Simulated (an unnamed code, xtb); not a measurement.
# Ranking isomers of C2HFSn

4 gas-phase structures of C2HFSn, found in a search over its isomers (lower ones may exist). Each was relaxed with GFN2-xTB:

A. `FC#[C][SnH]`, a singlet
B. `C#[C][Sn][F]`, a singlet
C. `FC=[C]=[Sn]`, a singlet
D. a singlet given by its coordinates

D (Å):

```xyz
5

C    -0.1861    0.3943    0.5120
C     0.5618    0.4130   -0.6048
F     1.4464   -0.4957   -1.0434
Sn   -0.5997    2.1959   -0.5876
H    -0.2413   -0.3457    1.2949
```

Close contacts (Å): C1–C2 1.34, C1–Sn4 2.15, C2–F3 1.34, C2–Sn4 2.13, C1–H5 1.08.

Make a reasoned guess at their ranking by r2SCAN-D4/def2-SVP single-point energy.

Calculated order at r2SCAN-D4/def2-SVP: B (0.0), D (69.4), C (113.3), A (195.1) kJ/mol.

Energies above the lowest of each column, in kJ/mol; the last columns are at PBE-D3(BJ)/def2-SVP geometries and were run for some of them only (a dash: not run or not comparable):

```csv
structure,GFN2-xTB,HF/STO-3G,r2SCAN-D4/def2-SVP,PBE-D3(BJ)/def2-SVP,CCSD(T)/def2-TZVPP
B,0.0,37.2,0.0,0.0,0.0
D,185.0,0.0,69.4,68.0,125.6
C,203.8,155.3,113.3,111.5,165.1
A,162.8,78.0,195.1,–,–
```

CCSD(T)/def2-TZVPP puts B lowest of those it was run on; HF/STO-3G picks D. Frequencies (PBE-D3(BJ)/def2-SVP) were run for B, C, D alone. Atoms past krypton carry core potentials in the def2 sets, without spin–orbit terms.

Over these structures GFN2-xTB departs from r2SCAN-D4/def2-SVP by 59.6 kJ/mol on average once a common shift is removed. The r2SCAN-D4/def2-SVP energy: about 4.4 s on a shared host (unnamed code).
